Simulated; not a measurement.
Species: Ta+. Configuration: [Kr] 4d10 4f14 5s2 5p4 5d3 6s1 6d2 (not the ground configuration). All-electron calculation, Dirac Kohn-Sham, PBE, spin-unpolarised, spherical densities, point nucleus; open shells are shared between the two j in proportion to 2j + 1. Program: a radial shooting solver on a logarithmic mesh with Libxc functionals.

Normalised radial functions P(r) = r R(r) (large component), r in bohr:

r,5d3/2,5d5/2,6d5/2
0.0009448,0.0000,0.0000,0.0000
0.001527,0.0000,0.0000,0.0000
0.002487,0.0001,0.0000,0.0000
0.00402,0.0003,0.0002,0.0001
0.006496,0.0010,0.0007,0.0002
0.0105,0.0034,0.0025,0.0008
0.0171,0.0111,0.0091,0.0030
0.02764,0.0337,0.0292,0.0096
0.04466,0.0895,0.0814,0.0267
0.07218,0.1881,0.1776,0.0584
0.1176,0.2559,0.2520,0.0827
0.19,0.0856,0.0993,0.0321
0.3071,-0.3019,-0.2834,-0.0935
0.4963,-0.2902,-0.3024,-0.0958
0.8021,0.3462,0.3082,0.1090
1.307,0.8331,0.8150,0.2381
2.112,0.6339,0.6477,0.0229
3.412,0.2025,0.2174,-0.3700
5.515,0.0214,0.0247,-0.4747
8.984,0.0004,0.0005,-0.1731
14.52,0.0000,0.0000,-0.0139

5d3/2: eigenvalue -23.415 eV, 2 radial nodes at r = 0.213, 0.637 bohr, <r> = 1.72 bohr, 90 % of the charge inside 2.60 bohr. 5d5/2: eigenvalue -22.450 eV, 2 radial nodes at r = 0.217, 0.651 bohr, <r> = 1.76 bohr, 90 % of the charge inside 2.66 bohr. 6d5/2: eigenvalue -5.018 eV, 3 radial nodes at r = 0.217, 0.641, 2.17 bohr, <r> = 5.33 bohr, 90 % of the charge inside 7.70 bohr.

Time and hardware: the calculation behind this took 0.19 s (wall time) on one thread (processor not recorded).
